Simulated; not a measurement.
Bonds to the group Y in adamantane-like cage (HSn)3(YSn)S6. Gas-phase values, no solvent. Each species was relaxed from one start; no search for lower structures was made at this level. In the def2 sets, heavy atoms carry core potentials. Strings in code marks are SMILES.

The numbers are results of PBE-D3(BJ)/def2-SVP // PBE0-D3(BJ)/def2-SVP, not measurements.

```
species                                                                  HOMO (eV)  LUMO (eV)
-----------------------------------------------------------------------  ---------  ---------
group removed as a radical (adamantane-like cage (HSn)3(Sn)S6, radical)          –          –
Y = methyl (adamantane-like cage (HSn)3(methylSn)S6)                         -6.15      -2.67
Y = isopropyl (adamantane-like cage (HSn)3(isopropylSn)S6)                   -6.09      -2.64
Y = n-butyl (adamantane-like cage (HSn)3(n-butylSn)S6)                       -6.10      -2.64
Y = allyl (adamantane-like cage (HSn)3(allylSn)S6)                           -6.11      -2.72
Y = benzyl                                                                   -5.98      -2.70
```
